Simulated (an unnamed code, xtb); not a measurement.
One start relaxed at several levels (xtb for GFN2-xTB, else the unnamed code in def2-TZVP with def2 ECPs; the unnamed code runs restricted): HfCl4, start shape: trigonal monopyramidal.

```xyz
5

Hf    -0.1706    -0.3615    -0.3805
Cl     0.6822     1.4460     1.5221
Cl    -0.3162     1.6684    -2.2438
Cl    -2.3669    -0.9648     1.1770
Cl     2.1714    -1.7882    -0.0747
```
Charge 0, spin multiplicity 1.

Bonds are judged by distance (1.2 times the sum of covalent radii, 1.32 for bridging hydrogen, 1.5 where pieces are held stiffly; atoms across a flat four-ring of two O, N, S or halogen bridges, and doubly bridged s-block atoms, are not joined).

```csv
level,first stationary point,lowering from it (kcal/mol),final structure,point group,Cl–Hf bonds (Å),lowest mode (cm⁻¹),"rough cost (core-s, shared machine)"
GFN2-xTB,minimum,0.0,"same bonds, tetrahedral",Td,2.244,46,-
PBE,minimum,0.0,"same bonds, tetrahedral",Td,2.331,98,100
PBE0,minimum,0.0,"same bonds, tetrahedral",Td,2.320,99,200
```

Spin–orbit coupling is left out, which matters for heavy atoms.
